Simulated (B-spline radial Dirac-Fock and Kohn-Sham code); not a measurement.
Levels of muonic ²⁰⁶Rn

Nucleus: ²⁰⁶Rn, Fermi distribution (skin thickness 2.3 fm), rms radius 5.564 fm (measured, Angeli and Marinova 2013).

Method: the Dirac equation of a negative muon with reduced mass in the field of a spherical finite nucleus, with the Uehling potential to all orders; nuclear polarisation, deformation, hyperfine structure, self-energy, higher-order vacuum polarisation, relativistic recoil and electron screening are left out. Computed with a radial atomic solver.

```
level  binding (keV)  point nucleus, no QED (keV)  vacuum polarisation (keV)  ⟨r⟩ (fm)
1s1/2          11300                        23380                     71.163       8.0
2s1/2           3902                         6018                     21.126      23.5
2p1/2           5270                         6018                     35.673      14.8
2p3/2           5063                         5333                     32.894      15.5
3s1/2           1923                         2595                      8.320      47.9
3p1/2           2346                         2595                     11.983      36.6
3p3/2           2293                         2391                     11.408      37.5
3d3/2           2397                         2391                     11.986      29.6
3d5/2           2345                         2336                     11.183      30.6
```

Question: By how much does the finite nuclear size lower the 1s binding energy?

Answer: By 12150 keV, 51.97 % of the point-nucleus value (point value plus vacuum polarisation less the binding energy). The 1s orbit has ⟨r⟩ = 8.0 fm.
